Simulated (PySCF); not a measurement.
Computed structure and properties of ThO2

System: ThO2 (singlet); start: displaced along the imaginary mode (C2v). Method: PySCF 2.14.0, RKS BP86, Th Stuttgart RSC 1997 with ECP60, O def2-SVP; non-relativistic Hamiltonian with scalar-relativistic core potentials where named; density fitting; no spin-orbit coupling.

Input of the relaxation:

```python
mol = gto.M(atom='''
Th     0.00374     0.03426     0.00000
O     -0.02709    -0.24853     1.90550
O     -0.02709    -0.24853    -1.90550''',
    basis={'Th': 'Stuttgart RSC 1997', 'O': 'def2-SVP'},
    ecp={'Th': 'Stuttgart RSC 1997'},
    charge=0, spin=0)
mf = dft.RKS(mol, xc='B88,P86')
mf.grids.atom_grid = (50, 194)  # f atoms: unpruned, at least (60, 302)
mf = mf.density_fit()  # fitting sets: Th AutoAux, O def2-universal-JKFIT
mf.conv_tol = 1e-08; mf.max_cycle = 55
mf.kernel(dm0)  # dm0: converged density of the start geometry
# quasi-Newton relaxation in Cartesian coordinates to a largest gradient under 0.00045 Eh/bohr, steps kept in the point group
```

Run from Python with OMP_NUM_THREADS=2; the lines above give its settings. Where DIIS fails, smearing, a level shift and second-order steps follow.
It took 48 s on 2 threads of AMD EPYC 9R14 (Zen 4), with other jobs on the host, from the converged density of the start.

Course of the relaxation:

```tsv
step	energy above end (eV)	largest force component within the symmetry (eV/Å)
0	0.3283	0.700
1	0.2958	0.389
2	0.2187	0.735
3	0.1256	0.571
4	0.0498	0.579
5	0.0390	1.074
6	0.0111	0.386
7	0.0019	0.054
8	0.0001	0.009
9	0.0000	0.002
```

Relaxed geometry (C2v):

```xyz
3

Th    0.0550    0.5047    0.0000
O    -0.0527   -0.4838    1.6277
O    -0.0527   -0.4838   -1.6277
```

```csv
contact,Å
Th1–O2 (O),1.907
Th1–O3 (O),1.907
```

On the finer grid (75, 302):

```json
{
 "HOMO": "-5.37 eV",
 "LUMO": "-2.90 eV",
 "Dipole about the centre of mass": "6.48 D",
 "Set of Mulliken populations of Th1 outside the core potential": "s 4.08, p 12.10, d 11.90, f 1.10",
 "D3(BJ) dispersion energy (not in the energies)": "-0.109 eV"
}
```

```json
{"atom": "Th1", "Mulliken (e)": "0.83", "Löwdin (e)": "-0.09", "spin (e)": "0.00"}
{"atom": "O2", "Mulliken (e)": "-0.41", "Löwdin (e)": "0.04", "spin (e)": "0.00"}
{"atom": "O3", "Mulliken (e)": "-0.41", "Löwdin (e)": "0.04", "spin (e)": "0.00"}
```

A rough frequency check found all modes real, so this is a minimum.

Rigid scan of O along the line from its metal:

| distance to O2 (Å) | energy (eV) |
| --- | --- |
| 1.61 | 2.417 |
| 1.71 | 0.916 |
| 1.81 | 0.197 |
| 1.91 | 0.000 |
| 2.01 | 0.148 |
| 2.11 | 0.518 |
| 2.21 | 1.020 |
| 2.36 | 1.895 |

One start shape was tried, so this needn't be the lowest isomer.
